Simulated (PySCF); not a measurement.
**Vibration and rotation of RaSe**

PBE0 constants of RaSe, ³Π (triplet), unpaired electrons σ ↑, π ↑, a second solution, started from another occupation (basis Ra cc-pVTZ-X2C, Se cc-pVTZ-DK; spin-free X2C with a Gaussian nucleus; PySCF 2.14; masses 226.0254 and 79.9165 u):

| Item | Value |
| --- | --- |
| ωe | 151.5 cm⁻¹ |
| ωexe | 0.3 cm⁻¹ |
| Be | 0.030429 cm⁻¹ |
| αe | 8.39e-05 cm⁻¹ |

Task: What force constant and bond length do these constants imply?

Result: Reduced mass μred = 59.041 u; k = 5.8918×10⁻⁷·μred·ωe² (u, cm⁻¹, mdyn/Å) = 0.798 mdyn/Å; Re = √(16.8576/(μred·Be)) (u, cm⁻¹, Å) = 3.063 Å.

Task: Estimate the centrifugal constant D from the Kratzer relation and find the Dunham coefficient a1.

Result: D = 4Be³/ωe² = 4.91e-09 cm⁻¹; a1 = −1 − αeωe/(6Be²) = -3.29.

These are scalar-relativistic numbers at best; spin–orbit coupling would shift them, the dissociation energy most.
